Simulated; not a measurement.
Correlation energies from several functionals, in hartree. Species: Lu2+ [Xe] 4f14 6s1; Rb4+ [Ar] 3d10 4s2 4p3; Am+ [Rn] 5f7 7s1. All-electron calculation, non-relativistic Kohn-Sham, exchange-only B88, spin-polarised, spherical densities, point nucleus. Program: a radial shooting solver on a logarithmic mesh with Libxc functionals. Every spin shell is full or empty, so the densities are truly spherical. Functionals are evaluated on that one density, not self-consistently.

functional     Lu2+     Rb4+      Am+
PW92        -7.1377  -3.1300  -9.9773
VWN5        -7.1677  -3.1449  -10.017
PZ          -7.1413  -3.1240  -9.9808
Wigner      -3.7148  -1.7026  -4.9837
Chachiyo    -7.0573  -3.0846  -9.8667
PBE         -4.1383  -1.6456  -5.9474
LYP         -3.7333  -1.6385  -5.1300
P86         -4.6593  -1.8767  -6.6689
PW91        -4.4499  -1.7952  -6.3707
OP (B88)    -3.6525  -1.5778  -5.0425
TPSS        -4.1363  -1.6489  -5.9431
revTPSS     -4.1722  -1.6712  -5.9882
SCAN        -4.2001  -1.6502  -6.0111
B95         -5.1466  -2.0129  -7.4307
Tao-Mo      -4.0409  -1.5750  -5.8320

Time and hardware: 3 timed runs behind this needed 0.16 to 0.29 s of wall time each, on one thread (processor not recorded).
